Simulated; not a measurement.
**Relative stability**

The two ends of one reaction step of C₂H₆OSi, singlet (PBE0-D4/def2-TZVP).

A:

H1  (-0.979, 1.778, -1.208)
C2  (0.340, -0.263, -1.408)
C3  (-0.155, 0.304, -0.309)
Si4  (0.093, -0.419, 1.407)
O5  (-0.884, 1.454, -0.305)
H6  (0.912, -1.178, -1.344)
H7  (0.190, 0.164, -2.398)
H8  (0.808, 0.553, 2.273)
H9  (-1.220, -0.731, 2.026)
H10  (0.895, -1.660, 1.266)
(Å)

B:

H1  (-0.407, 0.690, -2.288)
C2  (0.026, 0.076, -1.498)
C3  (-0.422, 0.555, -0.148)
Si4  (0.174, -0.333, 1.469)
O5  (-1.162, 1.501, -0.011)
H6  (-0.263, -0.971, -1.631)
H7  (1.119, 0.103, -1.553)
H8  (0.887, 0.674, 2.294)
H9  (-1.033, -0.816, 2.184)
H10  (1.080, -1.478, 1.182)
(Å)

Basis: def2-TZVPP; cores frozen in the correlated methods. B3LYP uses VWN-RPA correlation.

(1) Which structure is lower at CCSD(T), and by how much? (An estimate is asked for; the value comes from the calculation.)

The T1 diagnostic stays at or below 0.015.

## Answers

(1) The calculation gives: B, by 0.246 eV (electronic energy, against the other). By their contacts, A is C₂H₆OSi (C=C(O)[SiH3]) and B is C₂H₆OSi (CC(=O)[SiH3]).

All methods give the same order:

| method | E(B) − E(A) (eV) |
| --- | --- |
| SPW92 | -0.163 |
| PBE-D4 | -0.294 |
| BLYP-D4 | -0.308 |
| r2SCAN-D4 | -0.268 |
| B97M-V | -0.290 |
| PBE0-D4 | -0.255 |
| B3LYP-D4 | -0.271 |
| r2SCAN0-D4 | -0.233 |
| BHLYP-D4 | -0.241 |
| CAM-B3LYP-D4 | -0.257 |
| wB97X-V | -0.306 |
| wB97M-V | -0.245 |
| B2PLYP | -0.276 |
| PBE-QIDH | -0.242 |
| RPA on PBE | -0.290 |
| HF | -0.303 |
| MP2 | -0.231 |
| CCSD | -0.247 |
| CCSD(T) | -0.246 |

For scale, one of the runs: CCSD(T)/def2-TZVPP, 219 basis functions, launched by `dft run in.yaml --threads 4 --pin off --events-out ev --progress --plain --max-ram 9574MiB`. The run took 39 s on 4 CPU threads of an Arm Neoverse V2 (shared host), with 3.4 GiB of host memory at its peak.
